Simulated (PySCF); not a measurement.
How methods differ on the fine-structure interval of Db⁶⁸⁺

Db⁶⁸⁺ [Kr] 4d1 [4d3/2^1, M_J = 3/2] → Db⁶⁸⁺ [Kr] 4d1 [4d5/2^1, M_J = 5/2], as a difference of total energies. All numbers are calculated (PySCF 2.14, the two-component X2C-1e Hamiltonian, in an uncontracted even-tempered set (15 s from 14 bohr⁻², ratio 2.8; 14 p from 18 bohr⁻², ratio 2.8; 9 d from 18 bohr⁻², ratio 2.8; 3 f from 63 bohr⁻², ratio 3)). Correlated levels: [Ar] 3d10 frozen; the 88 highest virtual spinors dropped. "Screened" scales the spin-orbit matrix elements by Boettger's factors to mimic the two-electron term; Breit and QED terms are absent.

```csv
method,fine-structure interval (cm⁻¹)
GHF (screened spin-orbit),979720
GMP2 (screened spin-orbit),981750
GHF (bare spin-orbit),1085200
```
